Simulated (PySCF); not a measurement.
One conformer, isolated molecule, equivalent nuclei averaged, relativity neglected. σ from GIAO-PBE0/pcSseg-1; coordinates at the GFN2-xTB level; PySCF 2.14.

References, each an isolated molecule treated in the same way: $^{1}$H and $^{13}$C vs TMS. Shifts are as computed. Against solution values, carbons near 30 ppm lie about +3 ppm off and those near 130 ppm about +5 ppm; carbons on Cl a further +6 ppm. Of 1211 compounds with measured shifts, 218 miss one by over three times the rms of a fit or turn the order of signals round; such compounds aren't used in these exercises. Carbons bonded to Cl come out too deshielded.

Task: How many $^{13}$C and $^{1}$H signals does each give (equivalence by symmetry and fast rotation, but not about amide C–N or C=N bonds)? `C#C[SiH2]C1C=C1`, `CC/C(C#N)=C(/C#N)C(F)(F)F`, `FC(F)(F)Cl`, `C[P@]1(=O)CC[Si@@H](F)CC1`, `O=C1OCC[C@@H]([C@@H]2C[C@@H]2Cl)O1`

Result: C#C[SiH2]C1C=C1: 4 C, 4 H; CC/C(C#N)=C(/C#N)C(F)(F)F: 7 C, 2 H; FC(F)(F)Cl: 1 C, 0 H; C[P@]1(=O)CC[Si@@H](F)CC1: 3 C, 6 H; O=C1OCC[C@@H]([C@@H]2C[C@@H]2Cl)O1: 7 C, 9 H.

Cost: 5 timed runs behind this (PBE0/pcSseg-1 NMR shielding; inputs of 5 to 21 atoms) took 4.8 s to 2.3 min of wall time each (median 41 s), on one thread of Arm Neoverse V2 or Intel Xeon Platinum 8488C (where recorded). Some hosts were shared with other jobs.
